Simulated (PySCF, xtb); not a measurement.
CH8ClNSi2, SMILES C[Si@@H](Cl)N[SiH3]. The values are those of a single conformer.

Harmonic wavenumbers (cm⁻¹) from GFN2-xTB (xtb) at its own minimum, in rising order: 35, 61, 110, 114, 152, 200, 251, 271, 478, 576, 580, 641, 655, 703, 757, 778, 793, 815, 830, 838, 991, 1200, 1376, 1478, 1481, 2217, 2229, 2249, 2268, 3033, 3043, 3052, 3476.

Q: What does PySCF 2.14.0 with PBE0-D3(BJ)/def2-SVP give at its own minimum? (The exact figures need the calculation; the answer reports its results.)

A: 31, 56, 139, 166, 199, 243, 319, 409, 510, 611, 662, 712, 718, 763, 811, 879, 894, 929, 946, 960, 1001, 1208, 1269, 1423, 1426, 2220, 2229, 2255, 2259, 3064, 3174, 3177, 3609. Paired by order, the mean absolute difference is 61 cm⁻¹ and the zero-point energies are 53.9 and 56.1 kcal/mol.
